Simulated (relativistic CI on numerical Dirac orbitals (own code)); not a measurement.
**Radial parameters of Mc XCIV**

Method of calculation: Dirac-Coulomb-Breit CI, KLI orbitals optimised for each configuration, model QED (radiative potential, 1s self-energy scaled to tabulated hydrogen-like ionisation energies up to Z = 110 and extrapolated), unscaled Slater integrals (own radial code, finite nucleus).

Slater integrals F^k, G^k are unscaled and averaged over j, outside the closed core [Ne]; ζ comes from projecting the Hamiltonian with its Breit term on Σ l·s of the shell.

- 3s2 3p6 3d4: F^2(3d,3d) = 1.0364e+06, F^4(3d,3d) = 669100, ζ(3d) = 1.8385e+06 cm⁻¹; <r>(3d) = 0.09825, <r^2>(3d) = 0.01119 (bohr units).
- 3s2 3p5 3d5: ζ(3p) = 1.7911e+07, F^2(3d,3d) = 1.036e+06, F^4(3d,3d) = 668770, F^2(3p,3d) = 912310, G^1(3p,3d) = 977370, G^3(3p,3d) = 645420, ζ(3d) = 1.8317e+06 cm⁻¹; <r>(3p) = 0.1048, <r^2>(3p) = 0.01299, <r>(3d) = 0.09829, <r^2>(3d) = 0.0112 (bohr units).
- 3s2 3p4 3d6: F^2(3p,3p) = 884060, ζ(3p) = 1.7916e+07, F^2(3d,3d) = 1.0354e+06, F^4(3d,3d) = 668410, F^2(3p,3d) = 912120, G^1(3p,3d) = 977490, G^3(3p,3d) = 645400, ζ(3d) = 1.8249e+06 cm⁻¹; <r>(3p) = 0.1048, <r^2>(3p) = 0.01299, <r>(3d) = 0.09833, <r^2>(3d) = 0.01121 (bohr units).

(1) Give the Racah parameters of the d shell in 3s2 3p6 3d4.

Averages of the first 10 configurations, taken without configuration mixing, which lowers the lowest level and can move excited configurations by several eV; other configurations of the list can lie among them:

```
 Configuration  Parity  States  Average energy above the lowest level (eV)
   3s2 3p6 3d4    even     210                                      1379.2
   3s2 3p5 3d5     odd    1512                                      3400.3
   3s2 3p4 3d6    even    3150                                      5436.4
    3s 3p6 3d5    even     504                                      6071.5
       3p6 3d6    even     210                                     10785.3
3s2 3p6 3d3 4s    even     240                                      6201.0
    3s 3p5 3d6     odd    2520                                      8089.7
3s2 3p6 3d3 4p     odd     720                                      7230.1
3s2 3p6 3d3 4d    even    1200                                      8030.1
3s2 3p5 3d4 4s     odd    2520                                      8207.9
```

## Answers

(1) B = F²/49 − 5F⁴/441 = 13566 cm⁻¹ and C = 35F⁴/441 = 53104 cm⁻¹.

Run time: the calculation behind this took 1.6 s of wall time on one thread (processor not recorded).
